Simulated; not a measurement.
Polarisability of the dubnium ion Db+, [Rn] 5f14 6d2 7s2, at imaginary frequency. All-electron calculation, scalar-relativistic Kohn-Sham, LDA (Slater exchange, VWN5 correlation), spin-polarised, spherical densities, finite nucleus; open shells are filled with parallel spins first (spin-orbit coupling, left out, can overturn this in heavy ions); Fermi nuclear charge, rms radius 5.96 fm (estimated from 0.836 A^(1/3) + 0.57 fm). Program: a radial shooting solver on a logarithmic mesh with Libxc functionals. Response by self-consistent Sternheimer equations with the Hartree and adiabatic LDA kernel, the relativistic mass of each level held fixed and spin-orbit coupling left out.

w (hartree),alpha1(iw) (bohr^3)
0.00266,39.36
0.0143,39.27
0.0360,38.76
0.0697,37.26
0.118,34.08
0.186,28.99
0.280,22.68
0.413,16.42
0.605,11.22
0.892,7.360
1.35,4.631
2.12,2.719
3.59,1.402
6.94,0.5567
17.5,0.1265

Static values: alpha1 = 39.36 bohr^3 (5.833 angstrom^3; uncoupled 73.29). C6 = 420.7, triple-dipole C9 = 11310 atomic units. One-pole (London) frequency 4 C6 / (3 alpha1^2) = 0.362 hartree, against 0.418 for minus the highest occupied eigenvalue.

The run behind this took 2.1 s of wall time on one thread (processor not recorded).
